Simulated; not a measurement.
Values are calculated unless marked as measured or tabulated.
Species: Pb XLIV. Configuration: [Kr] 4d3.

Level of theory: Dirac Kohn-Sham, relativistic LDA (MacDonald-Vosko exchange, VWN5 correlation), spin-unpolarised, spherical densities, finite nucleus; open shells fill j = l - 1/2 first; Fermi nuclear charge, rms radius 5.5012 fm (a radial shooting solver on a logarithmic mesh with Libxc functionals).

Energy parts (eV):
| part | energy |
|---|---|
| total | -534970.87 |
| kinetic | 624842.10 |
| electron-nucleus | -1269433.54 |
| Hartree | 116468.50 |
| exchange-correlation | -6847.93 |

Orbitals (lengths in bohr, moments of r in powers of bohr):
[
 {"orbital": "1s1/2", "occ.": "2", "eigenvalue (eV)": "-89303.55", "<r^2>": "0.0003609", "<r>": "0.01613"},
 {"orbital": "2s1/2", "occ.": "2", "eigenvalue (eV)": "-17649.59", "<r^2>": "0.005405", "<r>": "0.06718"},
 {"orbital": "2p1/2", "occ.": "2", "eigenvalue (eV)": "-17048.69", "<r^2>": "0.003801", "<r>": "0.05509"},
 {"orbital": "2p3/2", "occ.": "4", "eigenvalue (eV)": "-14889.36", "<r^2>": "0.004976", "<r>": "0.06393"},
 {"orbital": "3s1/2", "occ.": "2", "eigenvalue (eV)": "-5725.393", "<r^2>": "0.03428", "<r>": "0.1729"},
 {"orbital": "3p1/2", "occ.": "2", "eigenvalue (eV)": "-5456.924", "<r^2>": "0.03104", "<r>": "0.1631"},
 {"orbital": "3p3/2", "occ.": "4", "eigenvalue (eV)": "-4962.075", "<r^2>": "0.03695", "<r>": "0.1785"},
 {"orbital": "3d3/2", "occ.": "4", "eigenvalue (eV)": "-4524.750", "<r^2>": "0.02797", "<r>": "0.1547"},
 {"orbital": "3d5/2", "occ.": "6", "eigenvalue (eV)": "-4418.079", "<r^2>": "0.02955", "<r>": "0.1594"},
 {"orbital": "4s1/2", "occ.": "2", "eigenvalue (eV)": "-2595.932", "<r^2>": "0.1391", "<r>": "0.3514"},
 {"orbital": "4p1/2", "occ.": "2", "eigenvalue (eV)": "-2478.342", "<r^2>": "0.1369", "<r>": "0.3473"},
 {"orbital": "4p3/2", "occ.": "4", "eigenvalue (eV)": "-2321.303", "<r^2>": "0.1556", "<r>": "0.3706"},
 {"orbital": "4d3/2", "occ.": "3", "eigenvalue (eV)": "-2134.153", "<r^2>": "0.1469", "<r>": "0.3582"},
 {"orbital": "4d5/2", "occ.": "0", "eigenvalue (eV)": "-2100.773", "<r^2>": "0.1521", "<r>": "0.3647"}
]

The highest occupied level is 4d3/2 at -2134.2 eV. The electron density at the nucleus is 2.696e+06 e/bohr^3. The density falls to 0.001 e/bohr^3 at r = 0.97 bohr.

The run behind this took 0.09 s on one thread (processor not recorded).
